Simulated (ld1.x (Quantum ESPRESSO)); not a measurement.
# Sb (Z = 51): PAW pseudisation with PW91, fully relativistic reference atom.

Input for ld1.x (Quantum ESPRESSO) 7.5:

```
&input
   title='Sb', zed=51., rel=2, dft='PW91', iswitch=3,
   config='[Kr] 4d10 5s2 5p3', rel_dist='average',
   nld=5, rlderiv=1.80, eminld=-13.0, emaxld=5.0, deld=0.04
 /
 &inputp
   pseudotype=3, lpaw=.true., tm=.true., lloc=-2, rcloc=0.40,
   nlcc=.true., new_core_ps=.true.,
   which_augfun='BESSEL', rmatch_augfun=0.40,
   file_pseudopw='Sb.UPF', file_wfcaegen='ae.wfc', file_wfcncgen='nc.wfc', file_beta='beta', file_chi='chi', file_wfcusgen='us.wfc'
 /
6
4S  1  0   2.00   0.00  1.45  1.65  0.0
5S  2  0   2.00   0.00  1.45  1.65  0.0
4P  2  1   6.00   0.00  0.35  0.35  0.0
5P  3  1   3.00   0.00  0.35  0.35  0.0
4D  3  2  10.00   0.00  1.00  1.05  0.0
4D  3  2   0.00  -1.80  1.00  1.05  0.0
 &test
   configts(1)='4s2 4p6 4d10 5s2 5p3'
 /
```

Command:

```bash
ld1.x < Sb.in > Sb.out
```

The program printed (shortened: banner, matrices, multipoles, cross overlaps and the repeated all-electron block are left out):

```
[... start of the log left out ...]
     Wfc 4S LC norm =  0.99940086 SC norm =  0.00059905 missing  0.00000009
     Speed at rcutus      0.536 a.u.,  v/c =  0.003912,  (v/c)^2 = -0.00001530

     Wfc 5S LC norm =  0.99991442 SC norm =  0.00007960 missing  0.00000597
     Speed at rcutus      1.100 a.u.,  v/c =  0.008027,  (v/c)^2 =  0.00006444

     Wfc 4P LC norm =  0.99946220 SC norm =  0.00053770 missing  0.00000010
     Speed at rcutus      2.420 a.u.,  v/c =  0.017658,  (v/c)^2 =  0.00031179

     Wfc 4P LC norm =  0.99949203 SC norm =  0.00050761 missing  0.00000036
     Speed at rcutus      3.077 a.u.,  v/c =  0.022458,  (v/c)^2 =  0.00050434

     Wfc 5P LC norm =  0.99994771 SC norm =  0.00005145 missing  0.00000084
     Speed at rcutus      0.495 a.u.,  v/c =  0.003613,  (v/c)^2 =  0.00001305

     Wfc 5P LC norm =  0.99995275 SC norm =  0.00003890 missing  0.00000835
     Speed at rcutus      0.683 a.u.,  v/c =  0.004982,  (v/c)^2 =  0.00002482

     Wfc 4D LC norm =  0.99963687 SC norm =  0.00036298 missing  0.00000015
     Speed at rcutus      2.681 a.u.,  v/c =  0.019563,  (v/c)^2 =  0.00038270

     Wfc 4D LC norm =  0.99964485 SC norm =  0.00035240 missing  0.00000275
     Speed at rcutus      2.703 a.u.,  v/c =  0.019721,  (v/c)^2 =  0.00038893
      Wfc-us  4S rcutus= 1.638  Estimated cut-off energy=    21.98 Ry
      Wfc-us  5S rcutus= 1.638  Estimated cut-off energy=    44.86 Ry
      Wfc-us  4D rcutus= 1.044  Estimated cut-off energy=   104.82 Ry
      Wfc-us  4D rcutus= 1.044  Estimated cut-off energy=   104.66 Ry
      Wfc-us  4D rcutus= 1.044  Estimated cut-off energy=   106.71 Ry
      Wfc-us  4D rcutus= 1.044  Estimated cut-off energy=   106.25 Ry

 %%%%%%%%%%%%%%%%%%%%%%%%%%%%%%%%%%%%%%%%%%%%%%%%%%%%%%%%%%%%%%%%%%%%%%%%%%%%%%
     Error in routine invmat (3):
     error in DGETRF
 %%%%%%%%%%%%%%%%%%%%%%%%%%%%%%%%%%%%%%%%%%%%%%%%%%%%%%%%%%%%%%%%%%%%%%%%%%%%%%

     stopping ...
```

The run stopped because a PAW channel has rcut = rcutus, so it is not pseudised and its block of the matrix B = ⟨φ|χ⟩ is zero.

The run took about 0.15 s on one core of a shared server CPU.
